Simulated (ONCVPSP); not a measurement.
## Building the ONCV potential for beryllium (PBE, scalar-relativistic).

Input for ONCVPSP 4.0.1:

```
# ATOM AND REFERENCE CONFIGURATION
# atsym  z   nc   nv     iexc    psfile
  Be 4.00    0    2        4      upf
#
#   n    l    f
    1    0    2.00
    2    0    2.00
#
# PSEUDOPOTENTIAL AND OPTIMIZATION
# lmax
    2
#
#   l,   rc,      ep,       ncon, nbas, qcut
    0    0.85    0.00    5    8   14.40
    1    0.80    0.18    4    9    9.40
    2    0.75    0.04    3    7   11.20
#
# LOCAL POTENTIAL
# lloc, lpopt,  rc(5),   dvloc0
    4    4    0.70    2.00
#
# VANDERBILT-KLEINMAN-BYLANDER PROJECTORs
# l, nproj, debl
    0    3    0.90
    1    1    3.90
    2    1    1.80
#
# MODEL CORE CHARGE
# icmod, fcfact, rcfact
    0    0.00    0.00
#
# LOG DERIVATIVE ANALYSIS
# epsh1, epsh2, depsh
   -5.00    5.00    0.04
#
# OUTPUT GRID
# rlmax, drl
    6.00    0.01
#
# TEST CONFIGURATIONS
# ncnf
    4
# nvcnf
#   n    l    f
    2
    1    0    2.00
    2    0    1.00
#
    2
    1    0    2.00
    2    0    0.00
#
    2
    1    0    2.00
    2    0    1.50
#
    3
    1    0    2.00
    2    0    1.00
    2    1    1.00
#
```

Command:

```bash
oncvpsp.x < Be.dat > Be.out
```

Resulting log (shortened: citation, most of the input echo, consistency checks and plot data are left out):

```
ONCVPSP  (Optimized Norm-Conservinng Vanderbilt PSeudopotential)
scalar-relativistic version 4.0.1

#   n    l    f        energy (Ha)
    1    0    2.00    -3.9032592E+00
    2    0    2.00    -2.0615309E-01

Reference configufation results
  iterations    23
  all-electron total energy (Ha)   -1.46328711D+01

Begin loop to  construct optimized pseudo wave functions
and semi-local pseudopoentials for all angular momenta

   Wellstate for l =  0  n =  3
     eigenvalue =   0.6938
     asymptotic potential =   1.1938
     half-point radius =  4.1317

Calculating optimized projector #   1

 for l=   0

    Fraction of norm inside rc  0.935443
    Optimizing pswf for qcut=  14.38 a_B^-1,  ecut= 103.45 Ha
    Residual kinetic energy error=  5.20D-05 Ha

    Energy error per electron        Cutoff
         Ha          eV             Ha
         0.01000     0.27211       67.70
         0.00100     0.02721       84.51
         0.00010     0.00272       98.54
         0.00001     0.00027      209.30

Calculating optimized projector #   2

 for l=   0

    Fraction of norm inside rc  0.023687
    Optimizing pswf for qcut=  14.38 a_B^-1,  ecut= 103.45 Ha
    Residual kinetic energy error=  7.88D-06 Ha

    Energy error per electron        Cutoff
         Ha          eV             Ha
         0.01000     0.27211       42.91
         0.00100     0.02721       67.66
         0.00010     0.00272       86.91
         0.00001     0.00027      101.96

Calculating optimized projector #   3

 for l=   0

    Fraction of norm inside rc  0.026130
    Optimizing pswf for qcut=  14.38 a_B^-1,  ecut= 103.45 Ha
    Residual kinetic energy error=  1.09D-05 Ha

    Energy error per electron        Cutoff
         Ha          eV             Ha
         0.01000     0.27211       44.81
         0.00100     0.02721       69.96
         0.00010     0.00272       89.29
         0.00001     0.00027      103.89

   Wellstate for l =  1  n =  2
     eigenvalue =   0.1800
     asymptotic potential =   0.6800
     half-point radius =  2.4268

Calculating optimized projector #   1

 for l=   1

    Fraction of norm inside rc  0.065041
    Optimizing pswf for qcut=   9.38 a_B^-1,  ecut=  44.00 Ha
    Residual kinetic energy error=  1.22D-04 Ha

    Energy error per electron        Cutoff
         Ha          eV             Ha
         0.01000     0.27211       13.79
         0.00100     0.02721       27.79
         0.00010     0.00272       46.60
         0.00001     0.00027      285.36

   Wellstate for l =  2  n =  3
     eigenvalue =   0.0400
     asymptotic potential =   0.5400
     half-point radius = 42.5132

Calculating optimized projector #   1

 for l=   2

    Fraction of norm inside rc  0.000002
    Optimizing pswf for qcut=  11.19 a_B^-1,  ecut=  62.59 Ha
    Residual kinetic energy error=  9.89D-10 Ha

    Energy error per electron        Cutoff
         Ha          eV             Ha
         0.01000     0.27211        0.07
         0.00100     0.02721        0.37
         0.00010     0.00272        1.16
         0.00001     0.00027        2.70

Construct Vanderbilt / Kleinmman-Bylander projectors

B matrix Hermiticity error, ll=   0
   1   2    1.5113E-04
   1   3   -1.9683E-04
   2   3    9.5239E-06

  Orthonormal projector coefficients -7.3566E+01 -1.5329E+01 -4.3015E+00

Pseudoatom total energy  -14.420790

Diagnostic tests using Vanderbilt-Kleinman-Bylander pseudopotentials
  1 or more projectors used as specified by nproj input data

   l    rcore       rmatch      e in        delta e   norm test  slope test

   0   0.8532584   0.8791652  -3.9032592  -0.0000086   1.0000986   1.0000846
   0   0.8532584   0.8791652  -0.2061531   0.0000029   1.0000237   1.0000313
   0   0.8532584   0.8791652   0.6938469  -0.0000145   1.0001986   1.0001986

   1   0.8037126   0.8281151   0.1800000   0.0000228   1.0000014   1.0000014

   2   0.7525286   0.7753770   0.0400000  -0.0000602   1.0000029   1.0000029

 Testing for bound ghosts
   n   l    E NL Schr. Eq   E Basis Diag.   E Cutoff

   1   0       -3.903268       -3.903117    479.84
   2   0       -0.206150        0.387412    479.84

   2   1       -0.074167        0.546192    464.20

 Testing for highly-localized positive-energy ghosts
       l    <radius>/rc     E Basis Diag.   E Cutoff

Test configuration 0

   n   l     f        eae           eps        diff
   1   0  2.0000   -3.90325919   -3.90326782   -8.63D-06
   2   0  2.0000   -0.20615309   -0.20615024    2.85D-06

    Total energies and differences
      AE_ref= -1.46328711D+01  AE_tst= -1.46328711D+01  dif=  0.00D+00
      PS_ref= -1.44207900D+01  PS_tst= -1.44207900D+01  dif=  4.26D-14
      PSP excitation error= -4.26D-14

Test configuration 1

   n   l     f        eae           eps        diff
   1   0  2.0000   -4.32864212   -4.32730831    1.33D-03
   2   0  1.0000   -0.50348368   -0.50343553    4.82D-05

    Total energies and differences
      AE_ref= -1.46328711D+01  AE_tst= -1.42818952D+01  dif=  3.51D-01
      PS_ref= -1.44207900D+01  PS_tst= -1.40698304D+01  dif=  3.51D-01
      PSP excitation error=  1.63D-05

Test configuration 2

   n   l     f        eae           eps        diff
   1   0  2.0000   -4.86129754   -4.85733524    3.96D-03

    Total energies and differences
      AE_ref= -1.46328711D+01  AE_tst= -1.36223199D+01  dif=  1.01D+00
      PS_ref= -1.44207900D+01  PS_tst= -1.34103684D+01  dif=  1.01D+00
      PSP excitation error=  1.30D-04

Test configuration 3

   n   l     f        eae           eps        diff
   1   0  2.0000   -4.10095771   -4.10044748    5.10D-04
   2   0  1.5000   -0.34904321   -0.34902776    1.55D-05

    Total energies and differences
      AE_ref= -1.46328711D+01  AE_tst= -1.44946650D+01  dif=  1.38D-01
      PS_ref= -1.44207900D+01  PS_tst= -1.42825867D+01  dif=  1.38D-01
      PSP excitation error=  2.86D-06

Test configuration 4

   n   l     f        eae           eps        diff
   1   0  2.0000   -3.95544474   -3.95336496    2.08D-03
   2   0  1.0000   -0.22655532   -0.22650219    5.31D-05
   2   1  1.0000   -0.09315356   -0.09316409   -1.05D-05

    Total energies and differences
      AE_ref= -1.46328711D+01  AE_tst= -1.45001177D+01  dif=  1.33D-01
      PS_ref= -1.44207900D+01  PS_tst= -1.42880655D+01  dif=  1.33D-01
      PSP excitation error=  2.89D-05
```

The run took about 4 s on one core of a shared server CPU.
